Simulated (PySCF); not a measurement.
Species: C₈H₁₁ (doublet state).
Z-matrix (Å and degrees, GFN2-xTB geometry), rows numbered from 1:
```
C 
C   1  1.5333
C   2  1.4980  1  111.51
C   3  1.3608  2  121.92  1    94.89
C   4  1.4012  3  122.27  2  -178.67
C   5  1.4041  4  119.67  3    -0.06
C   6  1.3545  5  121.22  4     0.23
C   7  1.4905  6  122.26  5     0.15
H   1  1.0876  2  110.72  3    61.17
H   1  1.0878  2  110.37  3  -178.76
H   1  1.0877  2  110.24  3   -58.65
H   2  1.0935  1  108.89  3  -121.43
H   2  1.0923  1  108.74  3   120.96
H   4  1.0822  3  119.07  2     1.64
H   5  1.0780  4  120.09  3  -179.89
H   6  1.0812  5  118.91  4  -179.63
H   7  1.0804  6  121.05  5  -179.75
H   8  1.1028  3  109.49  2   -57.96
H   8  1.1026  3  109.61  2    56.21
```

The hyperfine couplings belong to this conformer and change with its torsions.

The species is `CCC1=CC=C[CH]C1` [radical].

Computed, not measured: UKS B3LYP, pcH-1 on C H, non-relativistic, mean-field spin-orbit, GIAO in PySCF. The structure is a single GFN2-xTB conformer in the gas phase; no vibrational or solvent corrections. A GFN2-xTB geometry isn't a minimum of the functional, and hyperfine couplings can be far from their values at a DFT geometry. The SCF solution wasn't tested for stability. ⟨S²⟩ is 0.784 where a pure state has 0.75.

(1) Predict the first-order ENDOR lines of C5, C3, C7, C4, C6, C8, C1, H18/H19, H15 and H17 under fast tumbling at B = 3355.5 mT (W band).

(2) Which pairs are centred on the nuclear Larmor frequency, and which on half the coupling?

(3) At what field would the lower line of C8 fall to zero frequency?

## Answers

(1) ν± = |νn ± a/2|, one line for each electron-spin manifold; νn = |g_N| × 7.62259 MHz/T × B.

```tsv
nuclei	isotope	g_N	νn (MHz)	a_iso (MHz)	lower line (MHz)	upper line (MHz)
C5	13C	1.4048	35.93	48.01	11.93	59.94
C3	13C	1.4048	35.93	39.38	16.24	55.62
C7	13C	1.4048	35.93	37.18	17.34	54.52
C4	13C	1.4048	35.93	-36.72	17.57	54.29
C6	13C	1.4048	35.93	-36.61	17.63	54.24
C8	13C	1.4048	35.93	-33.42	19.22	52.64
C1	13C	1.4048	35.93	25.53	23.17	48.70
H18/H19	1H	5.5857	142.87	147.69	69.02	216.72
H15	1H	5.5857	142.87	-35.83	124.96	160.78
H17	1H	5.5857	142.87	-27.56	129.09	156.65
```

The rows for 13C, of low natural abundance, apply to labelled samples.

(2) Centred on νn, since |a| < 2νn: C5, C3, C7, C4, C6, C8, C1, H18/H19, H15 and H17. No pair has |a| > 2νn.

(3) Where νn = |a|/2, that is B = 16.71 MHz/(1.4048 × 7.62259 MHz/T) = 1560 mT, as far as first order holds there.

Couplings of abundant isotopes left out: H12/H13 (12.4 MHz), H16 (9.6 MHz) and H14 (9.4 MHz).

Nuclei that the bonding pattern makes equivalent are averaged, as if the motion that swaps them (rotation, inversion, ring flip) were fast.

The largest Mulliken spin populations are on C5 (+0.56), C7 (+0.43), C3 (+0.43) and C4 (-0.21). Three atoms exceed +0.15. The positive populations add up to 1.58 and the negative ones to -0.58, together 2S = 1. The angles at C5 add up to 360.0°, so it is planar.

The SMILES draws the unpaired electron on C7; the largest computed Mulliken spin population is on C5 (0.56 against 0.43).

Time and hardware: the PySCF run behind this (19 atoms in its input) needed 89 s (wall time) on one thread of Arm Neoverse V2, with a peak memory of 1 GiB. The host was shared, so the time is rough.
